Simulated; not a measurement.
Isoelectronic series with 14 electrons, all held in the configuration [Ne] 3s2 3p2, which need not be the ground one along the series. All-electron calculation, Dirac Kohn-Sham, PBEsol, spin-unpolarised, spherical densities, point nucleus; open shells fill j = l - 1/2 first. Program: a radial shooting solver on a logarithmic mesh with Libxc functionals. Total energies (hartree) and orbital eigenvalues (eV):

| ion | E (hartree) | 3p1/2 | 3s1/2 | 2p3/2 | 2p1/2 |
|---|---|---|---|---|---|
| Bi69+ | -15675.4607 | -8734.324 | -8937.604 | -19161.81 | -21538.49 |
| Pa77+ | -19414.4755 | -11048.98 | -11289.54 | -23574.73 | -27286.50 |
| Es85+ | -23768.1480 | -13769.39 | -14055.04 | -28471.12 | -34150.06 |
| Bh93+ | -28887.1719 | -16990.82 | -17333.37 | -33859.46 | -42451.96 |
| Mc101+ | -35030.0599 | -20872.71 | -21291.65 | -39745.97 | -52748.68 |

Cost: 5 timed runs behind this took 0.07 to 0.08 s of wall time each (median 0.07 s), on one thread (processor not recorded).
